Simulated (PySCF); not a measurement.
Choosing a molecule for a target property.

All species are isolated and taken at one optimised geometry, non-relativistic unless stated; the electronic structure was computed with PySCF and density fitting.

The conformers computed, where there is a choice (atom-mapped SMILES and torsion angles):
- `[CH3:1][O:2][C:3]1=[CH:4][O:5][CH:6]=[C:7][O:8]1`: C1–O2–C3–C4 -165°
- `[CH3:1][CH2:2][O:3][C:4]=[O:5]`: C1–C2–O3–C4 -79°, C2–O3–C4–O5 -1°
- `[CH2:1][C:2](=[O:3])[O:4][CH3:5]`: C1–C2–O4–C5 180°
- `[CH:1]#[C:2][CH:3][CH2:4][SiH:5]([PH2:6])[PH2:7]`: C2–C3–C4–Si5 -94°, C3–C4–Si5–P6 -170°, H–P6–Si5–C4 -162°, H–P6–Si5–C4 -69°, H–P7–Si5–C4 92°, H–P7–Si5–C4 -175°
- `[CH2:1][C@:2]([CH3:3])([CH2:4][F:5])[SiH2:6][SiH3:7]`: C1–C2–C4–F5 -60°, C1–C2–Si6–Si7 56°

Question: Wanted: isotropic g value below 2.0027 (unrestricted B3LYP/pcH-1, mean-field spin–orbit) and smallest rotational constant above 2 GHz (GFN2-xTB), at GFN2-xTB geometries. Which candidate meets both?
A. `[C](=O)OCC` [radical]
B. `C#C[CH]C[SiH](P)P` [radical]
C. `[CH2]C(=O)OC` [radical]
D. `[CH2][C@](C)(CF)[SiH2][SiH3]` [radical]
E. `COC1=COC=[C]O1` [radical]

Answer: A. Computed values:
```csv
species,isotropic g value,smallest rotational constant
[C](=O)OCC [radical],2.00122,3.126 GHz
[CH2][C@](C)(CF)[SiH2][SiH3] [radical],2.00252,1.030 GHz
C#C[CH]C[SiH](P)P [radical],2.00286,0.614 GHz
COC1=COC=[C]O1 [radical],2.00329,1.305 GHz
[CH2]C(=O)OC [radical],2.00388,3.226 GHz
```

Time and hardware: 5 timed runs behind this (inputs of 10 to 19 atoms) took 17 s to 2.2 min of wall time each (median 49 s), on one thread of Arm Neoverse V1 or Arm Neoverse V2. The hosts were shared with other jobs.
